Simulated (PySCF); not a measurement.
Input of a run (PBE0-D3(BJ)/def2-SVP geometry optimisation, gas phase (PySCF 2.14.0)), started from GFN2-xTB:
```
{"job": {"xc": "PBE0", "basis": "def2-SVP", "d3": "d3bj", "grid": 1, "maxiter": 40, "shake": 0.03, "kind": "geom"}, "charge": 0, "multiplicity": 1}
Cu     0.058910    -0.067460    -2.524910
C     -0.018930    -0.010830    -0.645360
N     -0.892320     0.655540     0.171340
C     -0.427220     0.423770     1.498090
C      0.522600    -0.446030     1.472190
N      0.819650    -0.648240     0.182540
H     -1.550190     1.252840    -0.118970
H     -1.025620     0.866080     2.305370
H      1.073200    -0.847860     2.369290
H      1.569830    -1.263940    -0.102790
Cl    -0.031850     0.000630    -4.575900
```

Output (energies in Eh, forces in Eh/bohr):
```
step   0  E = -2325.80941429  max force = 0.120279
step   1  E = -2325.81131349  max force = 0.067168
step   2  E = -2325.83057996  max force = 0.033265
step   3  E = -2325.83222485  max force = 0.019527
step   4  E = -2325.83301852  max force = 0.016280
step   5  E = -2325.83403229  max force = 0.004504
step   6  E = -2325.83413686  max force = 0.002458
step   7  E = -2325.83420951  max force = 0.000831
step   8  E = -2325.83422070  max force = 0.000340
optimisation converged
```

Question: Summarise the run.

Answer: The energy falls by 15.6 kcal/mol over 9 energy and gradient evaluations, the largest force component goes from 0.1203 to 3.4e-04 Eh/bohr, and the atoms move by 0.058 Å rms after alignment. The bond that changes most is N3–H7 (ends: nitrogen bonded to 2 C and H; hydrogen on nitrogen), which lengthens by 0.077 Å. Bonds longer at the end by more than 0.005 Å: 5 of 11; shorter: 4. Among the angles that change most is C2–N3–C4, from 105.6° to 112.8°. Among the dihedrals that turn most is H7–N3–C4–H8, from 12° to 0°. The energy never rose by more than 1e-6 Eh on the way. The first step brought 8 % of the lowering.

Question: What are the final bond lengths?

Answer: Cu1–C2 1.886 Å, Cu1–Cl11 2.110 Å, C2–N3 1.353 Å, C2–N6 1.353 Å, N3–C4 1.377 Å, N3–H7 1.012 Å, C4–C5 1.359 Å, C4–H8 1.086 Å, C5–N6 1.378 Å, C5–H9 1.086 Å, N6–H10 1.012 Å. Numbering counts from 1 in the input's order; the species is Cu(IH)Cl, `[Cl][Cu]<-[c-]1[nH]cc[nH+]1`.

The run used 139 basis functions and 70 SCF cycles in all. Hardware: an Arm Neoverse V1 with one thread, shared host. Cost: 94 s wall, 0.54 GiB resident at most.

Not checked by PBE0-D3(BJ)/def2-SVP frequencies.
